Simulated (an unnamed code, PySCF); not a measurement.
The same groups moved round the core (quinoline boryl). Isolated molecules, 0 K electronic values unless said otherwise. One relaxed conformer stands for each flexible species; it need not be the lowest. Strings in code marks are SMILES.

Quantity: electronic energy of isomers of C9H8BN relative to `Bc1cnc2ccccc2c1`, in kJ/mol. The restricted reference of `Bc1ccc2ccccc2n1`, `Bc1ccc2cccnc2c1`, `Bc1ccc2ncccc2c1`, `Bc1cccc2cccnc12`, `Bc1cccc2ncccc12`, `Bc1ccnc2ccccc12` and `Bc1cnc2ccccc2c1` is unstable towards unrestricted orbitals.

Level 1: B3LYP-D3(BJ)/def2-TZVP // B3LYP-D3(BJ)/def2-SVP (PySCF)
Level 2: PBE-D3(BJ)/def2-TZVP // B3LYP-D3(BJ)/def2-SVP (PySCF)
Level 3: frozen-core MP2/cc-pVDZ // B3LYP-D3(BJ)/def2-SVP (unnamed code)
Level 4: HF/cc-pVDZ // B3LYP-D3(BJ)/def2-SVP (unnamed code)

```tsv
species	level 2	level 3	level 4
`Bc1cccc2cccnc12`	10.43	6.31	12.49
`Bc1ccc2ccccc2n1`	20.00	16.04	24.88
`Bc1ccc2cccnc2c1`	4.78	1.23	7.68
`Bc1cccc2ncccc12`	3.51	0.74	11.66
`Bc1ccc2ncccc2c1`	2.53	1.84	3.95
`Bc1ccnc2ccccc12`	13.60	10.23	22.72
```

Q: What does level 1 give for each, and how far do the other levels lie from it on average?

A: 
- `Bc1cccc2cccnc12`: 10.85
- `Bc1ccc2ccccc2n1`: 20.64
- `Bc1ccc2cccnc2c1`: 5.07
- `Bc1cccc2ncccc12`: 4.62
- `Bc1ccc2ncccc2c1`: 2.73
- `Bc1ccnc2ccccc12`: 14.59
Mean absolute difference from level 1, which has limits of its own, over these rows (drawn at random from the members that have all these levels): level 2 0.61 kJ/mol, level 3 3.69 kJ/mol, level 4 4.15 kJ/mol.
